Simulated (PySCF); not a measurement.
Al(H)3(OH2) (AlH5O), SMILES O.[AlH3] (of its parts, which are bonded in the computed structure), neutral, multiplicity 1.

Geometry: TPSSh-D3(BJ)/def2-TZVP.

Method: TPSSh-D3(BJ)/def2-TZVP (PySCF).

Frequencies are harmonic and unscaled.

**Question.** List the normal modes with their intensities. (An estimate is asked for; the answer gives what the named calculation found.)

**Answer.** 
```tsv
mode	ν (cm⁻¹)	IR (km/mol)	Raman (Å⁴/amu)	depolarisation	moving atoms (share of kinetic energy)
1	79	37.8	0.7	0.75	H 98 %
2	356	6.1	1.9	0.75	H 98 %
3	368	68.7	1.0	0.26	O 60 %, Al 35 %
4	382	130.7	3.2	0.75	H 96 %
5	524	148.8	4.1	0.75	H 85 %, O 12 %
6	709	3.4	6.4	0.75	H 90 %, O 8 %
7	770	363.2	2.7	0.73	H 93 %
8	788	272.4	5.0	0.74	H 93 %
9	791	238.0	7.2	0.75	H 93 %
10	1632	105.6	2.4	0.74	H 93 %
11	1864	357.0	42.4	0.75	H 95 %
12	1874	182.2	168.4	0.08	H 97 %
13	1914	173.6	177.8	0.09	H 97 %
14	3742	62.7	66.5	0.06	H 96 %
15	3837	130.7	26.2	0.75	H 93 %
```
